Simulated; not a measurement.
Consider the substitution at a C–C bond: `CC(=N)CF` + `NBO` → `NBOCF` + `CC=N`.

Calculated with an electronic-structure code (gas phase, PBE0-D4/def2-TZVP geometries, no zero-point term in ΔE). CCSD(T)/CBS is the MP2 limit (def2-TZVPP, def2-QZVPP) plus CCSD(T) − MP2 in def2-TZVPP, frozen cores. This one scheme is used for every species. Functionals use def2-TZVPP. B3LYP here is the variant with VWN-RPA as its local correlation; programs differ in this. One conformer a species, not always the lowest.

`CC(=N)CF`:

```xyz
11

C    -1.360    0.022    0.397
C    -0.034   -0.412   -0.140
N     0.131   -1.572   -0.610
C     1.050    0.631   -0.071
F     2.235    0.159   -0.581
H    -2.075   -0.793    0.301
H    -1.735    0.896   -0.144
H    -1.280    0.307    1.450
H     1.095   -1.688   -0.928
H     1.217    0.932    0.969
H     0.756    1.518   -0.643
```

`NBO`:

```xyz
7

N     0.164   -0.956    0.447
B     0.179    0.332   -0.092
O    -0.982    0.840   -0.618
H    -0.664   -1.527    0.466
H     0.977   -1.386    0.847
H     1.197    0.971   -0.088
H    -0.872    1.726   -0.962
```

`NBOCF`:

```xyz
10

N    -0.009   -1.425   -1.396
B     0.332   -0.585   -0.341
O    -0.628    0.272    0.152
C    -0.297    1.198    1.110
F     0.130    2.359    0.511
H     0.635   -2.084   -1.792
H    -0.915   -1.408   -1.833
H     1.427   -0.615    0.147
H     0.519    0.848    1.752
H    -1.191    1.439    1.690
```

`CC=N`:

Z-matrix (Å, degrees):
```
C
C 1 1.493
H 1 1.092 2 111.6
H 1 1.094 2 110.3 3 -121.2
H 1 1.094 2 110.3 3 121.2
N 2 1.263 1 127.9 3 0.0
H 2 1.095 1 115.5 3 -180.0
H 6 1.023 2 110.6 1 0.0
```

```tsv
level	ΔE (kcal/mol)	difference from CCSD(T)/CBS
r2SCAN-D4	9.3	-0.3
B3LYP-D4	8.2	-1.4
ωB97X-V	8.4	-1.2
ωB97M-V	9.0	-0.6
r2SCAN	9.2	-0.4
PBE0	9.0	-0.6
HF/def2-TZVPP	6.1	-3.5
MP2/def2-TZVPP	10.0	0.4
CCSD/def2-TZVPP	8.6	-1.0
CCSD(T)/def2-TZVPP	8.8	-0.8
HF/def2-QZVPP	6.1	-3.5
MP2/def2-QZVPP	10.5	0.9
SCS-MP2/def2-QZVPP	9.3	-0.3
HF/CBS(def2)	6.1	-3.5
MP2/CBS(def2)	10.8	1.2
CCSD/CBS(def2)	9.4	-0.2
CCSD(T)/CBS	9.6	0
```

Largest T1 diagnostic among the species: 0.012.

In def2-TZVPP, CCSD(T) changes the Hartree–Fock value by +2.6 kcal/mol (the triples alone add +0.2 kcal/mol) and MP2 changes it by +3.8 kcal/mol.

CCSD(T)/CBS has its own doubt, a few kJ/mol and more with outer-core shells, so smaller differences from it don't rank the levels.

Wall times of runs on species here (7 to 11 atoms): PBE0-D4/def2-TZVPP single point (4 runs), 1.1 to 1.9 s each on 2 to 4 threads; r2SCAN-D4/def2-TZVPP single point (4 runs), 1.8 to 3.6 s each on 2 to 4 threads; wB97X-V/def2-TZVPP single point (4 runs), 2.8 to 5.5 s each on 2 to 4 threads; CCSD(T)/def2-QZVPP single point, 6.5 s on one NVIDIA H100 GPU, with 2 threads; PBE0-D4/def2-TZVP relaxation (4 runs), 15 to 25 s each on 2 to 4 threads; PBE0-D4/def2-TZVP vibrational analysis (3 runs), 29 s to 3.1 min each on 2 to 4 threads. The processor was Arm Neoverse V2 (where recorded). Some hosts and some GPUs were shared, so the times are rough. The program was a development build.
